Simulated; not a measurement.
Consider the formal exchange of groups at the Sn–O bond: `C[O][Sn][Br]` + CH₄ → `[CH3][Sn][Br]` + CH₃OH.

Computed with an electronic-structure code on PBE0-D4/def2-TZVP structures; ΔE is electronic, products minus reactants. CCSD(T)/CBS is the MP2 limit (def2-TZVPP, def2-QZVPP) plus CCSD(T) − MP2 in def2-TZVPP, frozen cores. This one scheme is used for every species. DFT in def2-TZVPP. B3LYP here is the variant with VWN-RPA as its local correlation; programs differ in this. def2 core potentials past Kr. For Br, Sn outer-core shells are correlated without core-valence functions, which leaves a few kJ/mol of doubt a bond. Scalar relativity is left out up to krypton. Each species was taken in one conformer, which may not be the lowest.

```csv
level,ΔE (kJ/mol),difference from CCSD(T)/CBS
PBE-D4,115.0,4.4
r2SCAN-D4,117.7,7.1
B3LYP-D4,118.3,7.7
CAM-B3LYP-D4,117.1,6.5
ωB97M-V,107.9,-2.7
PBE-QIDH,104.1,-6.5
BLYP,122.5,11.9
B3LYP,115.1,4.5
r2SCAN0,107.4,-3.2
HF/def2-TZVPP,99.8,-10.8
CCSD(T)/CBS,110.6,0
```

Largest T1 diagnostic among the species: 0.015.

The D4 term adds +3.2 kJ/mol with B3LYP and +1.9 kJ/mol with PBE0; it sums over pairs of atoms, weighted by their polarisabilities, and B3LYP, whose exchange is more repulsive, gets the larger term. From BLYP to BHLYP (50 % exact exchange), in def2-TZVPP and without D4, ΔE moves by −13.7 kJ/mol.

CCSD(T)/CBS has its own doubt, a few kJ/mol and more with outer-core shells, so smaller differences from it don't rank the levels.

Wall-clock times of runs on species here (5 to 7 atoms): PBE0-D4/def2-TZVPP single point (4 runs), 0.25 to 1.6 s each on 2 to 4 threads; r2SCAN-D4/def2-TZVPP single point (4 runs), 0.6 to 2.6 s each on 2 to 4 threads; MP2/def2-QZVPP single point (2 runs), 6.5 to 11 s each on 2 to 4 threads; CCSD(T)/def2-QZVPP single point (2 runs), 4.8 to 87 s each on 2 threads. The processor was AMD EPYC 9R45 (where recorded). Some hosts were shared with other jobs. The program was a development build.
